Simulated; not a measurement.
The radium ion Ra24+, configuration [Kr] 4d10 4f14 5s2 5p2.

Method: scalar-relativistic Kohn-Sham, PBE, spin-unpolarised, spherical densities, point nucleus; computed with a radial shooting solver on a logarithmic mesh with Libxc functionals.

Energy parts (hartree):
part                       energy
total                 -24743.7512
kinetic                28663.5499
electron-nucleus      -60848.9392
Hartree                 7855.1310
exchange-correlation    -413.4928

Orbitals (lengths in bohr, moments of r in powers of bohr; r(max) is where P^2 peaks; r(90%) holds 90 % of the orbital's charge):
orbital	occ.	eigenvalue (hartree)	r(max)	r(90%)	<1/r>	<r>
1s	2	-3853.484	0.008771	0.0268	113.8	0.01455
2s	2	-726.3214	0.05161	0.0953	26.78	0.06114
2p	6	-615.2152	0.04363	0.0921	22.83	0.05638
3s	2	-196.3740	0.1457	0.231	9.907	0.1576
3p	6	-165.1582	0.1474	0.241	8.785	0.1609
3d	10	-136.3663	0.1203	0.226	8.193	0.1460
4s	2	-63.99924	0.3249	0.489	4.324	0.3419
4p	6	-53.71723	0.3449	0.527	3.849	0.3656
4d	10	-42.78747	0.3479	0.559	3.490	0.3786
4f	14	-30.99176	0.3038	0.579	3.164	0.3747
5s	2	-28.24694	0.6612	0.946	2.073	0.6778
5p	2	-24.67263	0.7185	1.03	1.867	0.7355

The highest occupied level is 5p at -671.38 eV. For comparison, the ionisation energy in NIST's Atomic Spectra Database is 740 eV (theoretical). In exact Kohn-Sham theory the highest level is minus the ionisation energy, but local and semilocal functionals leave it too shallow, through self-interaction and a potential that decays too fast; potentials with the right tail come closer.

Beside tabulated values, note that spin-unpolarised runs miss the spin-polarisation part of the exchange energy of open shells, and scalar-relativistic runs lack spin-orbit coupling.

The calculation behind this took 0.15 s of wall time on one thread (processor not recorded).
